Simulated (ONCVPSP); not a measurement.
**No (Z = 102), ONCV: configuration errors across variants**

ONCVPSP 4.0.1 input, shortened (lines: element, Z, core and valence counts, functional; n l f; lmax; l rc ep ncon nbas qcut; lloc lpopt rc5 dvloc0; l nproj debl; icmod fcfact rcfact), PBE, fully relativistic:

```
  No 102.00   13    4        4      upf
    1    0    2.00
    2    0    2.00
    2    1    6.00
    3    0    2.00
    3    1    6.00
    3    2   10.00
    4    0    2.00
    4    1    6.00
    4    2   10.00
    4    3   14.00
    5    0    2.00
    5    1    6.00
    5    2   10.00
    5    3   14.00
    6    0    2.00
    6    1    6.00
    7    0    2.00
    3
    0    1.80    0.00    3    6    7.30
    1    2.35    0.00    4    8    6.60
    2    2.10    0.14    3    6    5.30
    3    1.50    0.00    4    8   11.80
    4    5    1.40    1.00
    0    2    3.20
    1    3    1.50
    2    2    0.40
    3    3    2.20
    0    0.00    0.00
```

Open shells are filled in proportion to 2j + 1.

In the d channel the program set the typed energies aside and used 0.050, 0.450 Ha (j = l + 1/2; the other j can differ).

All-electron excitation energies from the reference (eV): (1) 5f14 6s2 6p6 7s1 6.913; (2) 5f14 6s2 6p6 7s0 19.873; (3) 5f13 6s2 6p6 7s0 48.195.

3 further variants failed, have other tests or too few solved ones, and are left out.

A true bound ghost makes a file unfit for plane-wave use even where its test errors are small: the radial tests pick states by their node count and pass the ghost by.

Errors AE − PS in meV (a dash: test not solved or not reliable):

```tsv
change	(1)	(2)	(3)	bound ghosts	GHOST(+) flags above zero
base	+0.8	+2.1	+35	none	s, p3/2
all radii scaled by about 0.95 (s 1.72, p 2.24, d 2.00, f 1.42 bohr); local potential polynomial inside 1.34 bohr (lpopt 5, dvloc0 1 Ha)	+0.8	+1.9	+24	none	s, p3/2, p1/2
all radii scaled by about 1.07 (s 1.94, p 2.52, d 2.26, f 1.60 bohr); local potential polynomial inside 1.50 bohr (lpopt 5, dvloc0 1 Ha)	+0.9	+2.6	+51	none	s
all radii scaled by about 1.16 (s 2.08, p 2.72, d 2.42, f 1.74 bohr); local potential polynomial inside 1.62 bohr (lpopt 5, dvloc0 1 Ha)	+0.9	+3.4	+71	none	s
all radii scaled by about 1.18 (s 2.14, p 2.78, d 2.48, f 1.78 bohr); local potential polynomial inside 1.66 bohr (lpopt 5, dvloc0 1 Ha)	+1.0	+3.5	+75	none	s
all radii scaled by about 1.26 (s 2.26, p 2.96, d 2.64, f 1.90 bohr); local potential polynomial inside 1.76 bohr (lpopt 5, dvloc0 1 Ha)	+0.8	+2.7	+85	s	none
```

(1) Give the same row for: all radii scaled by about 1.31 (s 2.36, p 3.08, d 2.74, f 1.96 bohr); local potential polynomial inside 1.84 bohr (lpopt 5, dvloc0 1 Ha).

Results:

(1) +0.9, +2.7, +93; bound ghosts: none; GHOST(+) flags above zero: none.

Cost: 7 timed runs behind this took 17 to 20 s of wall time each (median 18 s), on one thread (processor not recorded).
